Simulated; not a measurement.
A set of 12 reactions (group exchange), with CCSD(T)/CBS values in kJ/mol:

| reaction | ΔE |
| --- | --- |
| `CSB[TeH]` + `[CH3][GeH3]` → `[CH3][GeH2][TeH]` + `BSC` | -11.3 |
| `N=[CH][SnH3]` + `B[SiH2]F` → `F[SiH2][BH][SnH3]` + `C=N` | -33.7 |
| `[F][GeH]1[CH2][CH2]1` + `C=C` → `C=[CH][GeH]1[CH2][CH2]1` + H–F | 43.7 |
| `CCOB(Cl)Cl` + `F[SiH](F)F` → `F[Si](F)(F)B(Cl)Cl` + `CCO` | 166.6 |
| `O=CNC(F)[SiH3]` + `C=[CH][AlH][CH3]` → `C=[CH][Al]([CH3])[SiH3]` + `O=CNCF` | -35.0 |
| `C[Se][Zr]([OH])([OH])[OH]` + CH₄ → `[CH3][Zr]([OH])([OH])[OH]` + `C[SeH]` | 145.3 |
| `CB(F)C=O` + CH₄ → `CB(C)C=O` + H–F | 131.4 |
| `O[SiH2][BH][ZnH]` + BH₃ → `BB[SiH2]O` + `[ZnH2]` | -39.4 |
| `F/C(Cl)=C\[SiH3]` + `F[Si]1(F)[CH2][AlH]1` → `F[Si]1([SiH3])[CH2][AlH]1` + `F/C=C(\F)Cl` | 254.6 |
| `N[Si](N)(F)Cl` + `C=C` → `C=C[Si](N)(N)Cl` + H–F | 146.7 |
| `C[N](C)[In]([NH2])[Cl]` + `CC` → `C[CH2][In]([NH2])[Cl]` + `CNC` | 22.9 |
| `CC#CCCC` + `CCCC` → `CCCC#CCCCC` + CH₄ | -10.8 |

Calculated with an electronic-structure code (gas phase, PBE0-D4/def2-TZVP geometries, no zero-point term in ΔE). CCSD(T)/CBS adds triple-zeta CCSD(T) − MP2 to the extrapolated MP2 energy (def2 sets, frozen cores). This one scheme is used for every species. Double bonds are as drawn, so ΔE can hold a change between cis and trans. Functionals use def2-TZVPP. B3LYP here is the variant with VWN-RPA as its local correlation; programs differ in this. def2 core potentials past Kr. For Ge, In, Se, Sn, Te, Zr outer-core shells are correlated without core-valence functions, which leaves a few kJ/mol of doubt a bond. Scalar relativity is left out up to krypton. One conformer a species, not always the lowest. Close contacts that the SMILES don't draw, and that count in the energies: H···B 1.34 Å in `BB[SiH2]O`.

Task: Give the mean, mean absolute and largest difference (level minus CCSD(T)/CBS, kJ/mol) for: PBE-D4, PBE0-D4, B3LYP-D4, ωB97X-V, B2PLYP, PBE0, B3LYP, HF/def2-TZVPP, MP2/def2-TZVPP, SCS-MP2/def2-TZVPP, CCSD/def2-TZVPP, CCSD(T)/def2-TZVPP, SCS-MP2/def2-QZVPP, HF/CBS(def2). (Best estimate.)

Result: Computed: 
| level | mean | mean absolute | largest |
| --- | --- | --- | --- |
| PBE-D4 | -9.0 | 10.5 | -36.4 |
| PBE0-D4 | -6.3 | 7.5 | -26.3 |
| B3LYP-D4 | 1.7 | 5.6 | 13.5 |
| ωB97X-V | 1.8 | 6.0 | 17.5 |
| B2PLYP | 4.8 | 5.7 | 16.0 |
| PBE0 | -4.8 | 8.3 | -25.6 |
| B3LYP | 4.2 | 9.5 | 24.0 |
| HF/def2-TZVPP | 17.1 | 20.2 | 85.5 |
| MP2/def2-TZVPP | 2.1 | 5.3 | 13.6 |
| SCS-MP2/def2-TZVPP | 5.5 | 5.5 | 13.3 |
| CCSD/def2-TZVPP | 3.1 | 4.5 | 17.9 |
| CCSD(T)/def2-TZVPP | 1.2 | 2.3 | 6.1 |
| SCS-MP2/def2-QZVPP | 5.1 | 5.2 | 12.7 |
| HF/CBS(def2) | 17.8 | 21.1 | 84.5 |

The largest T1 diagnostic in the set is 0.016, for `[ZnH2]` (customary mark 0.02).

CCSD(T)/CBS is a level of theory with its own doubt, and the functionals carry their triple-zeta basis error, so these figures describe this set and don't rank the functionals.

Wall-clock times of runs on species here (2 to 25 atoms): PBE-D4/def2-TZVPP single point (43 runs), 0.2 to 18 s each on 2 to 4 threads, plus one NVIDIA H100 GPU for 7 of the runs; wB97X-V/def2-TZVPP single point (43 runs), 0.4 to 55 s each on 2 to 4 threads, plus one NVIDIA H100 GPU for 7 of the runs; MP2/def2-QZVPP single point (35 runs), 3.5 to 70 s each on 2 to 4 threads, plus one NVIDIA H100 GPU for 9 of the runs; PBE0-D4/def2-TZVP vibrational analysis (31 runs), 1.2 s to 5.4 min each on 2 to 4 threads, plus one NVIDIA H100 GPU for 2 of the runs. They ran on various AMD EPYC, Arm Neoverse and Intel Xeon processors (where recorded). Some hosts and some GPUs were shared with other jobs. The program was a development build.
